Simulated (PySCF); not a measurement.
Intended: C$_{3}$H$_{8}$, charge +1, doublet, geometry from GFN2-xTB (a state made from the parent by changing its charge; the spin is typed, not shown lowest), SVWN5/def2-SV(P) run with PySCF.

Here is a job for PySCF.
```python
from pyscf import gto, scf, dft

mol = gto.Mole()
mol.atom = '''
C 
C  1 1.488324
C  2 1.488324 1 118.242955
H  1 1.089122 2 111.860261 3 -166.424930
H  1 1.094940 4 111.365679 2 -126.525724
H  1 1.101507 4 105.869882 5 -111.228291
H  2 1.113216 1 108.969233 4 65.638277
H  2 1.113216 7 96.509166 1 114.873844
H  3 1.089122 2 111.860261 8 65.638277
H  3 1.094940 9 111.365679 2 -126.525724
H  3 1.101507 9 105.869882 10 -111.228291
'''
mol.basis = 'def2-sv(p)'
mol.charge = 1
mol.spin = 1
mol.verbose = 3
mol.build()

mf = dft.RKS(mol)
mf.xc = 'lda,vwn'
mf.kernel()
```

Output, abridged:

```
converged SCF energy = -117.483321153925
```

Q: Diagnose this run.

A: A restricted method was typed for an open shell. The run ends without an error, but with the result of another method (restricted open-shell): -117.48332 Eh against -117.48362 Eh for the correct input (0.187 kcal/mol). Mend: use the unrestricted one.
```diff
-mf = dft.RKS(mol)
+mf = dft.UKS(mol)
 mf.xc = 'lda,vwn'
```
